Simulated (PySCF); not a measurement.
B(H)2(Me)(HOMe) (C₂H₉BO), SMILES BC.CO (of its parts, which are bonded in the computed structure), neutral, multiplicity 1. Atoms are numbered in the order given.

```xyz
13

B      0.9970    -0.4817     0.2754
H      1.0178    -1.4514    -0.4827
H      2.0906     0.0652     0.4228
C      0.1253    -0.6446     1.6161
H     -0.0057     0.2994     2.1938
H      0.6748    -1.3327     2.2952
H     -0.8806    -1.0982     1.4769
C     -1.0823     0.3550    -1.1972
O      0.2327     0.6737    -0.7022
H     -1.8012     0.1973    -0.3683
H     -0.9715    -0.5854    -1.7655
H     -1.4278     1.1649    -1.8688
H      0.1992     1.4975    -0.1763
```
Charge 0, spin multiplicity 1.

The structure is a stationary point at PBE-D3(BJ)/def2-SVP. The structure was generated by enumeration; whether it is a known compound was not checked.

The numbers are results of KT2/pcSseg-1 (PySCF), not measurements.

GIAO shieldings, no solvent; atoms listed in one row are averaged. δ = σ(ref) − σ: ¹¹B against BF3 (σ = 89.8 ppm); ¹H against TMS (σ = 31.47 ppm); ¹³C against TMS (σ = 185.1 ppm); ¹⁷O against H2O (σ = 330.4 ppm), references at their B3LYP-D3(BJ)/def2-TZVP geometries, non-relativistic.

| nucleus | atoms | count | δ (ppm) |
|---|---|---|---|
| ¹¹B | B1 | 1 | -0.6 |
| ¹H | H3 | 1 | 4.21 |
| ¹H | H10, H11, H12 | 3 | 4.16 |
| ¹H | H2 | 1 | 4.03 |
| ¹H | H13 | 1 | 1.83 |
| ¹H | H5, H6, H7 | 3 | 0.65 |
| ¹³C | C8 | 1 | 60.9 |
| ¹³C | C4 | 1 | 7.4 |
| ¹⁷O | O9 | 1 | 50.7 |
